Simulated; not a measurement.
Reactions of CH4ClFNNb (`[CH3][Nb](=[NH])([F])[Cl]`).

Computed with an electronic-structure code on PBE0-D4/def2-TZVP structures; ΔE is electronic, products minus reactants. CCSD(T)/CBS is the MP2 limit (def2-TZVPP, def2-QZVPP) plus CCSD(T) − MP2 in def2-TZVPP, frozen cores. This one scheme is used for every species. Functionals use def2-TZVPP. Elements past krypton have def2 core potentials. For Nb outer-core shells are correlated without core-valence functions, which leaves a few kJ/mol of doubt a bond. One conformer a species, not always the lowest.

```json
{"reaction": "`[CH3][Nb](=[NH])([F])[Cl]` + HCl → `[NH]=[Nb]([F])([Cl])[Cl]` + CH₄", "LDA (SPW92) (kJ/mol)": "-170", "HF/CBS(def2) (kJ/mol)": "-181", "r2SCAN-D4 (kJ/mol)": "-180", "CCSD/CBS(def2) (kJ/mol)": "-167"}
{"reaction": "`[CH3][Nb](=[NH])([F])[Cl]` + NH₃ → `[NH]=[Nb]([NH2])([F])[Cl]` + CH₄", "LDA (SPW92) (kJ/mol)": "-115", "HF/CBS(def2) (kJ/mol)": "-114", "r2SCAN-D4 (kJ/mol)": "-114", "CCSD/CBS(def2) (kJ/mol)": "-108"}
{"reaction": "`[CH3][Nb](=[NH])([F])[Cl]` + H₂O → `[CH3][Nb](=[NH])([OH])[Cl]` + H–F", "LDA (SPW92) (kJ/mol)": "47", "HF/CBS(def2) (kJ/mol)": "54", "r2SCAN-D4 (kJ/mol)": "53", "CCSD/CBS(def2) (kJ/mol)": "46"}
{"reaction": "`[CH3][Nb](=[NH])([F])[Cl]` + H–F → `[CH3][Nb](=[NH])([F])[F]` + HCl", "LDA (SPW92) (kJ/mol)": "-9", "HF/CBS(def2) (kJ/mol)": "-10", "r2SCAN-D4 (kJ/mol)": "-10", "CCSD/CBS(def2) (kJ/mol)": "0"}
{"reaction": "`[CH3][Nb](=[NH])([F])[Cl]` + NH₃ → `[CH3][Nb](=[NH])([NH2])[F]` + HCl", "LDA (SPW92) (kJ/mol)": "69", "HF/CBS(def2) (kJ/mol)": "85", "r2SCAN-D4 (kJ/mol)": "80", "CCSD/CBS(def2) (kJ/mol)": "75"}
```

Give the CCSD(T)/CBS values in the same order. (Estimate.)

Computed: -170, -109, 44, 3, 75 kJ/mol.

Largest T1 diagnostic: 0.020, for `[CH3][Nb](=[NH])([NH2])[F]`.

Wall-clock times of runs on species here (2 to 11 atoms): CCSD(T)/def2-QZVPP single point (5 runs), 0.75 to 10 s each on 2 threads; r2SCAN-D4/def2-TZVPP single point (11 runs), 0.45 to 10 s each on 2 to 4 threads; MP2/def2-QZVPP single point (6 runs), 10 to 34 s each on 4 threads; CCSD(T)/def2-TZVPP single point (11 runs), 0.25 s to 8.3 min each on 2 to 4 threads. They ran on various AMD EPYC, Arm Neoverse and Intel Xeon processors (where recorded). Some hosts were shared with other jobs. The program was a development build.
